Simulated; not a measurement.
Reactions of `F[Si](Cl)(Cl)S[SiH2]Cl`.

Computed with an electronic-structure code on PBE0-D4/def2-TZVP structures; ΔE is electronic, products minus reactants. CCSD(T)/CBS adds triple-zeta CCSD(T) − MP2 to the extrapolated MP2 energy (def2 sets, frozen cores). This one scheme is used for every species. DFT in def2-TZVPP. For Ge outer-core shells are correlated without core-valence functions, which leaves a few kJ/mol of doubt a bond. Scalar relativity is left out up to krypton. Each species was taken in one conformer, which may not be the lowest.

```csv
reaction,PBE-D4 (kJ/mol),MP2/CBS(def2) (kJ/mol),CCSD(T)/CBS(def2) (kJ/mol)
`F[Si](Cl)(Cl)S[SiH2]Cl` + H₂O → `O[SiH2]S[Si](F)(Cl)Cl` + HCl,0,1,-3
`F[Si](Cl)(Cl)S[SiH2]Cl` → `F[Si](S)(Cl)Cl` + `[SiH]Cl`,258,287,262
`F[Si](Cl)(Cl)S[SiH2]Cl` + `C[SiH2][SiH](F)F` → `F[Si](F)(Cl)S[SiH2]Cl` + `C[SiH2][SiH](F)Cl`,-7,-5,-8
`F[Si](Cl)(Cl)S[SiH2]Cl` + HCl → `Cl[SiH2]S[Si](Cl)(Cl)Cl` + H–F,40,36,46
`F[Si](Cl)(Cl)S[SiH2]Cl` + `[OH][Al-]1([F])[O]C(C(F)(F)F)=CC(C(F)(F)F)=[O+]1` → `O[SiH2]S[Si](F)(Cl)Cl` + `FC(F)(F)C1=CC(C(F)(F)F)=[O+][Al-]([F])([Cl])[O]1`,-24,-24,-26
`F[Si](Cl)(Cl)S[SiH2]Cl` + `S[SiH](Cl)Cl` → `Cl[SiH2]S[SiH](Cl)Cl` + `F[Si](S)(Cl)Cl`,0,0,0
`F[Si](Cl)(Cl)S[SiH2]Cl` + H₂O → `O[Si](F)(Cl)Cl` + `S[SiH2]Cl`,-34,-37,-45
`F[Si](Cl)(Cl)S[SiH2]Cl` + `C[NH][GeH2][Cl]` → `C[N]([SiH2]Cl)[GeH2][Cl]` + `F[Si](S)(Cl)Cl`,7,-2,-5
`F[Si](Cl)(Cl)S[SiH2]Cl` + `[NH2][GeH3]` → `Cl[SiH2][NH][GeH3]` + `F[Si](S)(Cl)Cl`,-1,-8,-12
`F[Si](Cl)(Cl)S[SiH2]Cl` + H₂ → `F[SiH](Cl)S[SiH2]Cl` + HCl,81,90,78
```

Largest T1 diagnostic: 0.015, for `[OH][Al-]1([F])[O]C(C(F)(F)F)=CC(C(F)(F)F)=[O+]1`.

Wall-clock times of runs on species here (2 to 18 atoms): PBE-D4/def2-TZVPP single point (23 runs), 0.1 to 18 s each on 2 to 11 threads, plus one NVIDIA H100 GPU for 9 of the runs; PBE0-D4/def2-TZVP vibrational analysis (12 runs), 0.15 s to 2.3 min each on 2 to 4 threads. They ran on various AMD EPYC, Arm Neoverse and Intel Xeon processors (where recorded). Some hosts and some GPUs were shared, and the program was a development build.
